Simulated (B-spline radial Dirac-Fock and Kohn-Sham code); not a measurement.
**Scattering functions of Po⁴⁺**

System: polonium as Po⁴⁺, configuration [Xe] 4f14 5d10 6s2.

The computed values come from a radial B-spline solver: Dirac-Fock orbitals of the configuration average with a finite nucleus. f₀ is the Fourier transform of the spherical electron density, S the Waller-Hartree incoherent function, and s = sin θ/λ.

```tsv
s (Å⁻¹)	f₀	S
0	80.000	0.000
0.03	79.752	0.283
0.04	79.561	0.498
0.05	79.318	0.767
0.06	79.024	1.084
0.08	78.291	1.844
0.1	77.381	2.728
0.13	75.731	4.186
0.17	73.123	6.186
0.21	70.218	8.118
0.27	65.655	10.868
0.34	60.456	13.989
0.44	53.792	18.317
0.56	47.180	23.138
0.71	40.672	28.572
0.9	34.236	34.214
1.14	27.784	39.606
1.45	21.606	45.205
1.85	16.838	51.251
2.35	13.760	57.313
2.99	10.934	62.659
3.81	7.868	66.941
4.85	5.637	70.459
```

f₀ starts at the number of electrons, 80, and has fallen to half at s ≈ 0.73 Å⁻¹. The sum of ⟨r²⟩ over the electrons is 37.55 bohr².
